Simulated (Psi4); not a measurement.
The Psi4 input:
```
memory 2 GB

molecule mol {
0 3
  S    -0.000000   -0.000000   -0.950021
  S     0.000000    0.000000    0.950021
}

set basis 6-31g*
set reference uks

energy('blyp')
print_variables()
```

### Question
What does this run give for the number of basis functions, nuclear repulsion energy, <S^2>, dipole moment, total energy?

### Answer

| Quantity | Value |
|---|---|
| number of basis functions | 38 |
| nuclear repulsion energy | 71.2981 Eh |
| <S^2> | 2.002 |
| dipole moment | 0.00 D |
| total energy | -796.3345 Eh |

These values belong to the state on which the SCF converged, which isn't shown to be the lowest.
